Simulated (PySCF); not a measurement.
**TDDFT excited states: C4H8Cl3GeN**

GeCl3(pyrrolidide), C4H8Cl3GeN.
Cartesian coordinates in Å at the PBE0-D3(BJ)/def2-SVP level; atoms count from 1:
```xyz
17
C4H8Cl3GeN angstrom
Ge     1.237    1.817    0.843
Cl     1.471    1.580    2.967
Cl     3.199    1.881   -0.001
Cl     0.215    3.670    0.542
N      0.309    0.506    0.073
C     -1.148    0.416    0.162
C     -1.469   -0.830   -0.657
C     -0.252   -1.717   -0.418
C      0.907   -0.724   -0.446
H     -1.631    1.322   -0.237
H     -1.488    0.293    1.209
H     -1.547   -0.570   -1.724
H     -2.417   -1.298   -0.354
H     -0.318   -2.187    0.577
H     -0.136   -2.519   -1.162
H      1.761   -1.064    0.162
H      1.279   -0.577   -1.476
```

Method used: TDDFT B3LYP/def2-SVPD, vertical, gas phase, core orbitals frozen in the response in PySCF 2.14.0, density-fitted response routines. Relativistic effects, spin–orbit coupling among them, are left out although an element past zinc is present.

```csv
state,E (eV),ν̃ (cm⁻¹),f,|μ| (D),"main configurations (H = HOMO, L = LUMO)"
S1,4.03,32540,0.0067,0.66,H→L (99%)
S2,5.81,46830,0.0018,0.29,"H→L+1 (69%), H→L+2 (26%)"
S3,5.97,48140,0.0042,0.43,"H→L+2 (66%), H→L+1 (29%)"
S4,5.99,48350,0.0016,0.27,H-1→L (98%)
S5,6.18,49850,0.050,1.47,H→L+3 (86%)
S6,6.27,50570,0.031,1.14,H-2→L (92%)
S7,6.35,51210,0.024,1.00,H-3→L (96%)
S8,6.58,53060,0.087,1.87,H-4→L (89%)
S9,6.69,54000,0.018,0.85,"H-5→L (34%), H-7→L (32%), H→L+4 (29%)"
S10,6.70,54050,0.010,0.64,"H→L+4 (67%), H-5→L (13%), H-7→L (13%)"
S11,6.72,54200,0.032,1.11,H-6→L (88%)
S12,6.88,55490,0.0040,0.39,H→L+5 (98%)
S13,7.09,57200,0.0014,0.23,"H-7→L (49%), H-5→L (46%)"
S14,7.10,57270,0.011,0.65,"H→L+6 (60%), H→L+7 (26%)"
S15,7.24,58400,0.022,0.89,"H→L+7 (55%), H→L+6 (32%)"
```

Triplets, Tamm–Dancoff:

| state | E (eV) | λ (nm) | main configurations (H = HOMO, L = LUMO) |
| --- | --- | --- | --- |
| T1 | 3.77 | 329.0 | H→L (98%) |
| T2 | 5.61 | 220.9 | H-1→L (96%) |
| T3 | 5.70 | 217.3 | H→L+2 (45%), H→L+1 (42%), H→L+3 (8%) |
| T4 | 5.76 | 215.1 | H→L+3 (54%), H→L+1 (34%) |

The lowest singlet lies at 4.03 eV (307 nm, ultraviolet) and is weak; its leading configuration is HOMO→LUMO (99%). The most intense listed level is S8 at 6.58 eV (188 nm, f = 0.087), 2.54 eV above S1. S9/S10 and S13/S14 lie within about 0.01 eV of each other in each set. Löwdin shares by element: HOMO nitrogen 53%, carbon 19% or more, hydrogen 5% or more (atoms not listed hold the other 23%); LUMO chlorine 66%, germanium 23%. The oscillator strengths of these states sum to 0.306; summed over the whole spectrum of an exact calculation they would give the number of electrons, 122 (Thomas–Reiche–Kuhn). Weighted by f, the mean energy of these states is 6.49 eV. Of the 15 states listed, 9 reach f = 0.01 and none stays under 0.0005. No computed singlet lies in the visible range (380 to 750 nm); the lowest, at 307 nm, stands 0.77 eV above its violet end (3.26 eV). The window holds the lowest 15 singlets.

One conformer stands for the species.

Run time: the TDDFT B3LYP/def2-SVPD run behind this (17 atoms in its input) took 2.4 min (wall time) on 2 threads of Intel Xeon Platinum 8259CL, with a peak memory of 1.7 GiB. The host was shared, so the time is rough.
